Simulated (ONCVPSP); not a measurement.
# N: ONCV pseudisation with LDA (Perdew-Wang 92), non-relativistic reference atom.

ONCVPSP 4.0.1 was run on this input:

```
# ATOM AND REFERENCE CONFIGURATION
# atsym  z   nc   nv     iexc    psfile
  N 7.00    1    2  -001012      upf
#
#   n    l    f
    1    0    2.00
    2    0    2.00
    2    1    3.00
#
# PSEUDOPOTENTIAL AND OPTIMIZATION
# lmax
    2
#
#   l,   rc,      ep,       ncon, nbas, qcut
    0    1.00    0.00    3    6    8.40
    1    2.30    0.00    5    8    6.60
    2    2.10    0.05    3    7    4.20
#
# LOCAL POTENTIAL
# lloc, lpopt,  rc(5),   dvloc0
    4    5    0.95    0.00
#
# VANDERBILT-KLEINMAN-BYLANDER PROJECTORs
# l, nproj, debl
    0    2    1.80
    1    2    0.90
    2    3    0.60
#
# MODEL CORE CHARGE
# icmod, fcfact, rcfact
    0    0.00    0.00
#
# LOG DERIVATIVE ANALYSIS
# epsh1, epsh2, depsh
   -2.00    5.00    0.02
#
# OUTPUT GRID
# rlmax, drl
    6.00    0.01
#
# TEST CONFIGURATIONS
# ncnf
    4
# nvcnf
#   n    l    f
    2
    2    0    2.00
    2    1    2.00
#
    2
    2    0    2.00
    2    1    1.00
#
    2
    2    0    2.00
    2    1    0.00
#
    2
    2    0    0.00
    2    1    5.00
#
```

Command:

```bash
oncvpspnr.x < N.dat > N.out
```

Resulting log (shortened: citation, most of the input echo, consistency checks and plot data are left out):

```
ONCVPSP  (Optimized Norm-Conservinng Vanderbilt PSeudopotential)
scalar-relativistic version 4.0.1

#   n    l    f        energy (Ha)
    1    0    2.00    -1.4011373E+01
    2    0    2.00    -6.7604867E-01
    2    1    3.00    -2.6621445E-01

Reference configufation results
  iterations    22
  all-electron total energy (Ha)   -5.40231452D+01

Begin loop to  construct optimized pseudo wave functions
and semi-local pseudopoentials for all angular momenta

   Wellstate for l =  0  n =  3
     eigenvalue =   1.1240
     asymptotic potential =   1.6240
     half-point radius =  2.4821

Calculating optimized projector #   1

 for l=   0

    Fraction of norm inside rc  0.327727
    Optimizing pswf for qcut=   8.40 a_B^-1,  ecut=  35.24 Ha
    Residual kinetic energy error=  6.96D-05 Ha

    Energy error per electron        Cutoff
         Ha          eV             Ha
         0.01000     0.27211       18.21
         0.00100     0.02721       26.80
         0.00010     0.00272       33.94
         0.00001     0.00027       88.89

Calculating optimized projector #   2

 for l=   0

    Fraction of norm inside rc  0.123194
    Optimizing pswf for qcut=   8.40 a_B^-1,  ecut=  35.24 Ha
    Residual kinetic energy error=  6.20D-05 Ha

    Energy error per electron        Cutoff
         Ha          eV             Ha
         0.01000     0.27211       17.25
         0.00100     0.02721       26.59
         0.00010     0.00272       33.63
         0.00001     0.00027       78.43

   Wellstate for l =  1  n =  4
     eigenvalue =   0.6338
     asymptotic potential =   1.1338
     half-point radius =  6.9033

Calculating optimized projector #   1

 for l=   1

    Fraction of norm inside rc  0.852366
    Optimizing pswf for qcut=   6.60 a_B^-1,  ecut=  21.79 Ha
    Residual kinetic energy error=  1.79D-06 Ha

    Energy error per electron        Cutoff
         Ha          eV             Ha
         0.01000     0.27211       11.76
         0.00100     0.02721       15.34
         0.00010     0.00272       18.01
         0.00001     0.00027       20.08

Calculating optimized projector #   2

 for l=   1

    Fraction of norm inside rc  0.114082
    Optimizing pswf for qcut=   6.60 a_B^-1,  ecut=  21.79 Ha
    Residual kinetic energy error=  6.69D-06 Ha

    Energy error per electron        Cutoff
         Ha          eV             Ha
         0.01000     0.27211       10.91
         0.00100     0.02721       15.29
         0.00010     0.00272       18.47
         0.00001     0.00027       21.57

   Wellstate for l =  2  n =  3
     eigenvalue =   0.0500
     asymptotic potential =   0.5500
     half-point radius = 37.2620

   Wellstate for l =  2  n =  4
     eigenvalue =   0.6500
     asymptotic potential =   1.1500
     half-point radius =  7.1711

   Wellstate for l =  2  n =  5
     eigenvalue =   1.2500
     asymptotic potential =   1.7500
     half-point radius =  6.6054

Calculating optimized projector #   1

 for l=   2

    Fraction of norm inside rc  0.000183
    Optimizing pswf for qcut=   4.20 a_B^-1,  ecut=   8.81 Ha
    Residual kinetic energy error=  4.57D-08 Ha

    Energy error per electron        Cutoff
         Ha          eV             Ha
         0.01000     0.27211        0.02
         0.00100     0.02721        0.15
         0.00010     0.00272        0.64
         0.00001     0.00027        2.29

Calculating optimized projector #   2

 for l=   2

    Fraction of norm inside rc  0.105478
    Optimizing pswf for qcut=   4.20 a_B^-1,  ecut=   8.81 Ha
    Residual kinetic energy error=  8.88D-05 Ha

    Energy error per electron        Cutoff
         Ha          eV             Ha
         0.01000     0.27211        2.86
         0.00100     0.02721        5.94
         0.00010     0.00272        8.66
         0.00001     0.00027       15.74

Calculating optimized projector #   3

 for l=   2

    Fraction of norm inside rc  0.159325
    Optimizing pswf for qcut=   4.20 a_B^-1,  ecut=   8.81 Ha
    Residual kinetic energy error=  5.22D-04 Ha

    Energy error per electron        Cutoff
         Ha          eV             Ha
         0.01000     0.27211        4.83
         0.00100     0.02721        8.01
         0.00010     0.00272       10.87
         0.00001     0.00027       20.67

Construct Vanderbilt / Kleinmman-Bylander projectors

B matrix Hermiticity error, ll=   0
   1   2   -1.1432E-08

  Orthonormal projector coefficients  9.0761E+00  8.8045E-01

B matrix Hermiticity error, ll=   1
   1   2   -1.1226E-09

  Orthonormal projector coefficients -1.3757E+00 -9.6887E-01

B matrix Hermiticity error, ll=   2
   1   2    1.3767E-10
   1   3    1.5311E-11
   2   3   -1.9142E-09

  Orthonormal projector coefficients  5.7548E+00 -2.7444E+00 -9.4697E-01

Pseudoatom total energy   -9.475219

Diagnostic tests using Vanderbilt-Kleinman-Bylander pseudopotentials
  1 or more projectors used as specified by nproj input data

   l    rcore       rmatch      e in        delta e   norm test  slope test

   0   1.0028271   1.0332751  -0.6760487   0.0000223   1.0000068   1.0009698
   0   1.0028271   1.0332751   1.1239513   0.0000777   0.9999987   0.9999987

   1   2.3032729   2.3732052  -0.2662144   0.0000000   1.0000000   1.0000000
   1   2.3032729   2.3732052   0.6337855   0.0000000   1.0000000   1.0000000

   2   2.1055991   2.1695296   0.0500000  -0.0000551   0.9999975   0.9999975
   2   2.1055991   2.1695296   0.6500000  -0.0000460   0.9999868   0.9999868
   2   2.1055991   2.1695296   1.2500000  -0.0000234   0.9999764   0.9999764

 Testing for bound ghosts
   n   l    E NL Schr. Eq   E Basis Diag.   E Cutoff

   1   0       -0.676026       -0.635485    124.17

   2   1       -0.266214       -0.265987     57.07

 Testing for highly-localized positive-energy ghosts
       l    <radius>/rc     E Basis Diag.   E Cutoff

Test configuration 0

   n   l     f        eae           eps        diff
   1   0  2.0000  -14.01137310
   2   0  2.0000   -0.67604867   -0.67602636    2.23D-05
   2   1  3.0000   -0.26621445   -0.26621445    0.00D+00

    Total energies and differences
      AE_ref= -5.40231452D+01  AE_tst= -5.40231452D+01  dif=  0.00D+00
      PS_ref= -9.47521895D+00  PS_tst= -9.47521895D+00  dif=  1.42D-14
      PSP excitation error= -1.42D-14

Test configuration 1

   n   l     f        eae           eps        diff
   1   0  2.0000  -14.63441645
   2   0  2.0000   -1.18416745   -1.18192035    2.25D-03
   2   1  2.0000   -0.76521663   -0.75754711    7.67D-03

    Total energies and differences
      AE_ref= -5.40231452D+01  AE_tst= -5.35183365D+01  dif=  5.05D-01
      PS_ref= -9.47521895D+00  PS_tst= -8.97319719D+00  dif=  5.02D-01
      PSP excitation error=  2.79D-03

Test configuration 2

   n   l     f        eae           eps        diff
   1   0  2.0000  -15.44895947
   2   0  2.0000   -1.79562554   -1.78135797    1.43D-02
   2   1  1.0000   -1.38260741   -1.34970310    3.29D-02

    Total energies and differences
      AE_ref= -5.40231452D+01  AE_tst= -5.24534325D+01  dif=  1.57D+00
      PS_ref= -9.47521895D+00  PS_tst= -7.92670491D+00  dif=  1.55D+00
      PSP excitation error=  2.12D-02

Test configuration 3

   n   l     f        eae           eps        diff
   1   0  2.0000  -16.43821441
   2   0  2.0000   -2.48979826   -2.44677238    4.30D-02

    Total energies and differences
      AE_ref= -5.40231452D+01  AE_tst= -5.07198897D+01  dif=  3.30D+00
      PS_ref= -9.47521895D+00  PS_tst= -6.24963226D+00  dif=  3.23D+00
      PSP excitation error=  7.77D-02

Test configuration 4

   n   l     f        eae           eps        diff
   1   0  2.0000  -14.06104468
   2   1  5.0000   -0.29405590   -0.29833381   -4.28D-03

    Total energies and differences
      AE_ref= -5.40231452D+01  AE_tst= -5.32001797D+01  dif=  8.23D-01
      PS_ref= -9.47521895D+00  PS_tst= -8.65286765D+00  dif=  8.22D-01
      PSP excitation error=  6.14D-04
```

oncvpspnr.x prints “scalar-relativistic version” in its banner although the run is non-relativistic.

The run took about 3 s on one core of a shared server CPU.
